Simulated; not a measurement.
Program: an electronic-structure code.

Input:

```yaml
crystal:
  lattice:
    - [-2.29, -3.966396, 0.0]
    - [3.435, -1.983198, 0.0]
    - [0.0, 0.0, 7.17686]
  atoms:
    - { symbol: Be, position: [0.7501289, 0.49669666, 0.0066022] }
    - { symbol: Be, position: [0.5038974, 0.33551872, 0.24545099] }
    - { symbol: Be, position: [0.75020924, 0.53457171, 0.49143973] }
    - { symbol: Be, position: [0.51224636, 0.3306363, 0.75703953] }
    - { symbol: Be, position: [0.50391474, -0.00198797, 0.00462395] }
    - { symbol: Be, position: [0.25011794, 0.83606439, 0.24322397] }
    - { symbol: Be, position: [0.51215582, 0.00294224, 0.49308423] }
    - { symbol: Be, position: [0.25015576, 0.84488572, 0.76476401] }
    - { symbol: Be, position: [0.25011969, 0.4974852, 0.00683473] }
    - { symbol: Be, position: [-0.00361792, 0.33552344, 0.24544427] }
    - { symbol: Be, position: [0.25015242, 0.48888753, 0.48524165] }
    - { symbol: Be, position: [-0.01189912, 0.33053193, 0.75704949] }
    - { symbol: Be, position: [-0.00363384, -0.00199762, 0.00462843] }
    - { symbol: Be, position: [0.75013432, 0.83691243, 0.24350898] }
    - { symbol: Be, position: [-0.01179522, 0.00304726, 0.4930739] }
    - { symbol: Be, position: [0.75020821, 0.7990168, 0.75865006] }
    - { symbol: "N", position: [0.25021281, 0.16699327, 0.62506208] }
basis:
  ecutwfc: 420.0
kpoints:
  mp_grid: { grid: [5, 6, 4] }
hamiltonian:
  xc: pbe
scf:
  occupations: { method: fermi_dirac, width: 0.1 }
  lower_state_search: "off"
  max_iter: 54
neb:
  images: 3
  f_tol: 0.05
  initial_path: idpp
  max_iterations: 8
  final_atoms:
    - { symbol: Be, position: [0.74942272, 0.53531766, 0.00902753] }
    - { symbol: Be, position: [0.50310258, 0.33611452, 0.25503576] }
    - { symbol: Be, position: [0.7494626, 0.49782719, 0.49370557] }
    - { symbol: Be, position: [0.51106042, 0.33215402, 0.74326575] }
    - { symbol: Be, position: [0.51103377, 0.00298984, 0.00777425] }
    - { symbol: Be, position: [0.24944686, 0.83643717, 0.25736002] }
    - { symbol: Be, position: [0.50311762, -0.0010193, 0.49602791] }
    - { symbol: Be, position: [0.24943098, 0.84555829, 0.73591439] }
    - { symbol: Be, position: [0.24944628, 0.48965436, 0.01519181] }
    - { symbol: Be, position: [-0.00422555, 0.33608525, 0.2550332] }
    - { symbol: Be, position: [0.24947021, 0.49863159, 0.49369567] }
    - { symbol: Be, position: [-0.01216835, 0.33218823, 0.743285] }
    - { symbol: Be, position: [-0.01215123, 0.00293893, 0.00778151] }
    - { symbol: Be, position: [0.74944252, 0.83726294, 0.25733574] }
    - { symbol: Be, position: [-0.00422073, -0.00105416, 0.49603199] }
    - { symbol: Be, position: [0.74943256, 0.7998348, 0.74204133] }
    - { symbol: "N", position: [0.24943503, 0.16764321, 0.87553713] }
  order_check: true
  optimiser: quickmin
```

Command:

```bash
$ dft run input.yaml --threads 2 --pin off --max-ram 5120MiB --backend cpu --events-out ev --progress --plain --runs-dir out
```

What does the program answer?

The input was rejected before any iteration.

```
Error: YAML parse error: error: line 58 column 14: unknown variant `quickmin`, expected one of quadratic_models, fire, lbfgs
  --> <input>:58:14
   |
56 |     - { symbol: "N", position: [0.24943503, 0.16764321, 0.87553713] }
57 |   order_check: true
58 |   optimiser: quickmin
   |              ^ unknown variant `quickmin`, expected one of quadratic_models, fire, lbfgs
59 | checkpoint: { write: ck, compress: false, write_wavefunctions: false, write_ev…
```

Run time: the PBE path search behind this (17 atoms in its input) lasted 0.02 s of wall time on 2 threads of Intel Xeon 6975P-C (Granite Rapids). The host was shared with other jobs. The program was a development build.
